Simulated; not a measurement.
Values are calculated unless marked as measured or tabulated.
The mean radii <r> (bohr) of the occupied orbitals of an atom or ion are listed with their occupations. Code: a radial shooting solver on a logarithmic mesh with Libxc functionals. Model: scalar-relativistic Kohn-Sham, r2SCAN, spin-polarised, spherical densities, finite nucleus; meta-GGA in the generalised Kohn-Sham scheme; Fermi nuclear charge, rms radius of each element as measured or else 0.836 A^(1/3) + 0.57 fm.

orbital  occ.      <r>
1s          2  0.01504
2s          2  0.06324
2p          6  0.05800
3s          2   0.1630
3p          6   0.1659
3d         10   0.1506
4s          2   0.3565
4p          6   0.3813
4d         10   0.3986
4f         14   0.4073
5s          2   0.7712
5p          6   0.8716
5d         10    1.077
6s          2    1.880
6p          6    2.466

Name the element and its charge. Open shells, if any, are filled with parallel spins first.

Answer. Z = 86, radon, charge 0: Rn in [Rn]. The 1s radius gives Z: for a bare nucleus <r> = (2 gamma + 1)/(2Z) with gamma = sqrt(1 - (Z/c)^2), 0.01487 bohr for Z = 86, and screening makes it slightly larger (0.01504 here). The occupations add up to 86, and the charge is Z minus that.

Cost: the calculation behind this took 0.24 s of wall time on one thread (processor not recorded).
